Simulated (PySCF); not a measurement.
Compound: ZrCp2Cl2, C₁₀H₁₀Cl₂Zr (singlet state).
Bonds: Zr1–C2, Zr1–C3, Zr1–C4, Zr1–C5, Zr1–C6, Zr1–C12, Zr1–C13, Zr1–C14, Zr1–C15, Zr1–C16, Zr1–Cl22, Zr1–Cl23, C2–C3, C2–C6, C3–C4, C4–C5, C5–C6, C12–C13, C12–C16, C13–C14, C14–C15, C15–C16. Hydrogens: H7 on C2; H8 on C3; H9 on C4; H10 on C5; H11 on C6; H17 on C12; H18 on C13; H19 on C14; H20 on C15; H21 on C16.

The calculation used PySCF, PBE0-D3(BJ)/def2-SVP geometry optimisation, gas phase, def2 core potentials past Kr.

(1) Give the optimised bond lengths and angles.

Results:

(1) 
```json
{"bond": "Zr1–C2, Zr1–C3", "length (bohr)": "4.743"}
{"bond": "Zr1–C4, Zr1–C5, Zr1–C15", "length (bohr)": "4.787"}
{"bond": "Zr1–C6, Zr1–C12, Zr1–C16", "length (bohr)": "4.720"}
{"bond": "Zr1–C13, Zr1–C14", "length (bohr)": "4.769"}
{"bond": "Zr1–Cl22, Zr1–Cl23", "length (bohr)": "4.565"}
{"bond": "C2–C3 and 4 like bonds", "length (bohr)": "2.667"}
{"bond": "C2–C6 and 4 like bonds", "length (bohr)": "2.683"}
{"bond": "C2–H7 and 9 like bonds", "length (bohr)": "2.057"}
```

Bonds in one row agree within 0.02 bohr and their mean is given. A selection of angles:
```json
{"angle": "C2–Zr1–C3", "degrees": "32.7"}
{"angle": "C2–Zr1–C4", "degrees": "54.0"}
{"angle": "C2–Zr1–C12", "degrees": "77.1"}
{"angle": "C2–Zr1–C13", "degrees": "107.8"}
{"angle": "C2–Zr1–C14", "degrees": "128.9"}
{"angle": "C2–Zr1–Cl22", "degrees": "117.9"}
{"angle": "C2–Zr1–Cl23", "degrees": "125.8"}
{"angle": "C3–Zr1–C12", "degrees": "104.2"}
{"angle": "C3–Zr1–C13", "degrees": "136.8"}
{"angle": "C3–Zr1–C14", "degrees": "142.1"}
{"angle": "C3–Zr1–C15", "degrees": "110.1"}
{"angle": "C3–Zr1–C16", "degrees": "90.2"}
{"angle": "C3–Zr1–Cl22", "degrees": "86.0"}
{"angle": "C3–Zr1–Cl23", "degrees": "131.5"}
{"angle": "C4–Zr1–C5", "degrees": "32.2"}
{"angle": "C4–Zr1–C12", "degrees": "131.1"}
{"angle": "C4–Zr1–C13", "degrees": "157.8"}
{"angle": "C4–Zr1–C14", "degrees": "168.3"}
{"angle": "C4–Zr1–C16", "degrees": "122.9"}
{"angle": "C4–Zr1–Cl22", "degrees": "79.9"}
{"angle": "C4–Zr1–Cl23", "degrees": "100.3"}
{"angle": "C5–Zr1–C12", "degrees": "116.5"}
{"angle": "C5–Zr1–C14", "degrees": "159.3"}
{"angle": "C5–Zr1–C15", "degrees": "161.6"}
{"angle": "C5–Zr1–Cl22", "degrees": "106.8"}
{"angle": "C6–Zr1–C12", "degrees": "84.2"}
{"angle": "C6–Zr1–C14", "degrees": "135.7"}
{"angle": "C6–Zr1–C15", "degrees": "132.6"}
{"angle": "C6–Zr1–C16", "degrees": "100.1"}
{"angle": "C6–Zr1–Cl22", "degrees": "133.9"}
{"angle": "C6–Zr1–Cl23", "degrees": "93.0"}
{"angle": "C13–Zr1–Cl22", "degrees": "122.1"}
{"angle": "C14–Zr1–Cl22", "degrees": "89.6"}
{"angle": "C16–Zr1–Cl22", "degrees": "102.8"}
{"angle": "Cl22–Zr1–Cl23", "degrees": "98.7"}
{"angle": "Zr1–C2–C3", "degrees": "73.6"}
{"angle": "C3–C2–C6", "degrees": "108.0"}
{"angle": "Zr1–C3–C4", "degrees": "74.6"}
{"angle": "Zr1–C5–C6", "degrees": "72.2"}
```

Dihedral angles: C2–Zr1–C4–C3 -37° (synclinal); C2–Zr1–C5–C4 -78° (synclinal); C2–Zr1–C12–C13 -160° (antiperiplanar); C2–Zr1–C13–C12 21° (synperiplanar); C2–Zr1–C14–C13 -58° (synclinal); C2–Zr1–C15–C14 -137° (anticlinal); C2–Zr1–C16–C12 -86° (synclinal). The mirror-image conformer, all signs reversed, is as good.

The 10 C–Zr bonds span 2.497 Å (Zr1–C16) to 2.535 Å (Zr1–C5), a spread of 0.038 Å. Zr1 (zirconium bonded to 10 C and 2 Cl) has angles from 32.2° to 168.3°.

Point group: near Cs, missed by 0.40 Å at most; the miss may be what the optimiser left on a soft mode. Not checked by PBE0-D3(BJ)/def2-SVP frequencies.

Hardware: an Arm Neoverse V2 with 2 threads, shared host with 96 logical CPUs at a one-minute load of 65. Cost: 9.4 min wall, 13 min CPU, 1.7 GiB resident at most. These figures are those of the optimisation.
